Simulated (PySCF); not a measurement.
Isomers of C6H14Ge, from PBE0-D3(BJ)/def2-SVP geometry optimisation, gas phase in PySCF. One conformer each, no zero-point energy, no frequencies.

Question: Which isomer lies lowest at this level?
A. `[CH3:1][GeH2:2][CH:3]1[CH2:4][CH2:5][CH2:6][CH2:7]1` with C1–Ge2–C3–C4 56°, Ge2–C3–C4–C5 165°, C3–C4–C5–C6 -25°, C4–C5–C6–C7 0°, C5–C6–C7–C3 25°: A = 4126, B = 950.7, C = 818.6 MHz, dipole 0.80 D
B. `[CH3:1][CH:2]([CH3:3])[GeH:4]1[CH2:5][CH2:6][CH2:7]1` with C1–C2–Ge4–C5 164°, C2–Ge4–C5–C6 -131°, Ge4–C5–C6–C7 20°, C5–C6–C7–Ge4 -20°, C2–Ge4–C7–C6 133°: A = 3322, B = 1239, C = 1165 MHz, dipole 0.69 D
C. `[CH3:1][CH2:2][GeH:3]1[CH2:4][CH2:5][CH2:6][CH2:7]1` with C1–C2–Ge3–C4 170°, C2–Ge3–C4–C5 -102°, Ge3–C4–C5–C6 -39°, C4–C5–C6–C7 52°, C5–C6–C7–Ge3 -36°: A = 3467, B = 1234, C = 1103 MHz, dipole 0.51 D
D. `[CH3:1][CH2:2][C@@H:3]1[CH2:4][CH2:5][Ge@@H:6]1[CH3:7]` with C1–C2–C3–C4 177°, C2–C3–C4–C5 -95°, C3–C4–C5–Ge6 -21°, C4–C5–Ge6–C7 133°, C2–C3–Ge6–C5 99°: A = 2230, B = 1638, C = 1110 MHz, dipole 0.57 D

Answer: C. That is `C[CH2][GeH]1[CH2]CC[CH2]1`, 3.5 kcal/mol below the next.

```
                      SMILES                                           mapped SMILES       E (Eh)  relative (kcal/mol)  relative (kJ/mol)  dipole (D)
   C[CH2][GeH]1[CH2]CC[CH2]1     [CH3:1][CH2:2][GeH:3]1[CH2:4][CH2:5][CH2:6][CH2:7]1  -2313.11424                  0.0                0.0        0.51
       [CH3][GeH2][CH]1CCCC1     [CH3:1][GeH2:2][CH:3]1[CH2:4][CH2:5][CH2:6][CH2:7]1  -2313.10872                  3.5               14.5        0.80
CC[C@@H]1C[CH2][Ge@@H]1[CH3]  [CH3:1][CH2:2][C@@H:3]1[CH2:4][CH2:5][Ge@@H:6]1[CH3:7]  -2313.08888                 15.9               66.6        0.57
  C[CH](C)[GeH]1[CH2]C[CH2]1    [CH3:1][CH:2]([CH3:3])[GeH:4]1[CH2:5][CH2:6][CH2:7]1  -2313.08413                 18.9               79.1        0.69
```

As drawn, the highest has a four-membered ring, which the lowest lacks.

Cost: 4 timed runs behind this (PBE0-D3(BJ)/def2-SVP geometry optimisation; inputs of 21 atoms) took 2 to 4.2 min of wall time each, on one thread of Arm Neoverse N1 or Arm Neoverse V2 (where recorded). Some hosts were shared with other jobs, which can slow a run.
